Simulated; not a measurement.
Two structures of CH8OSSi, closed shell, reached by relaxing down either side of one saddle point (PBE0-D4/def2-TZVP). Energies are electronic, without zero-point energy. Program: an electronic-structure code. Basis: def2-TZVPP and def2-QZVPP. Cores are frozen in the correlated methods. Extrapolation: Hartree–Fock as exp(−7.88 √X), correlation as X^−2.97. First:

Si1  (-0.164, -1.404, 1.358)
S2  (1.796, -0.571, 1.513)
H3  (-0.174, -2.832, 1.740)
H4  (-0.949, -0.575, 2.307)
O5  (-0.772, -1.375, -0.164)
H6  (0.560, 1.515, -0.702)
C7  (-0.267, 1.753, -1.371)
H8  (2.373, -1.505, 0.737)
H9  (-0.770, -0.530, -0.620)
H10  (-1.212, 1.724, -0.825)
H11  (-0.290, 1.044, -2.201)
H12  (-0.129, 2.756, -1.774)
(Å)

Second:

```
12
angstrom
Si -0.6298 -0.6337 0.0431
S 2.8234 0.7736 1.1497
H 0.5450 -1.4719 -0.3038
H -0.5752 -0.3014 1.4981
O -1.9326 -1.6011 -0.2692
H 3.1133 -0.2690 0.3569
C -0.6504 0.9419 -0.9462
H 2.0525 0.0199 1.9485
H -2.7995 -1.2700 -0.0332
H -1.5192 1.5574 -0.6977
H -0.6766 0.7306 -2.0178
H 0.2491 1.5237 -0.7286
```

Question: Which bonds change from the first to the second?

Answer: SiH₄SO ([OH][SiH2][SH]) + CH₄ → CH₆OSi ([CH3][SiH2][OH]) + H₂S; bonds formed: Si1–C7, S2–H6; bonds broken: Si1–S2, H6–C7.

Question: Give the saddle point's structure and its height above each. (To be estimated.)

Answer: The calculation gives: 67.42 kcal/mol above the first and 50.30 kcal/mol above the second (CCSD(T) at an estimated basis limit (MP2 extrapolated from triple and quadruple zeta, plus CCSD(T) − MP2 in triple zeta)).
```xyz
12
angstrom
Si -0.3079 -0.6866 0.5286
S 1.9478 0.0686 1.3484
H 0.3947 -1.8904 0.0629
H -0.6878 -0.1211 1.8409
O -1.8016 -1.0748 -0.1027
H 0.7970 0.6129 0.0436
C -0.0530 0.9041 -0.8815
H 2.7061 -0.5492 0.4276
H -2.5564 -0.5997 0.2497
H -0.9360 1.4825 -0.6171
H -0.2408 0.2475 -1.7299
H 0.7381 1.6062 -1.1706
```

No T1 diagnostic of these runs exceeds 0.012.

Labels in which every atom is bracketed show which atoms are joined, not bond orders.

For scale, one of the runs: CCSD(T)/def2-TZVPP, 258 basis functions, launched by `dft run in.yaml --threads 4 --pin off --events-out ev --progress --plain --max-ram 9574MiB`. The run took 3.4 min on 4 CPU threads of an Intel Xeon (shared host), with 5.7 GiB of host memory at its peak.
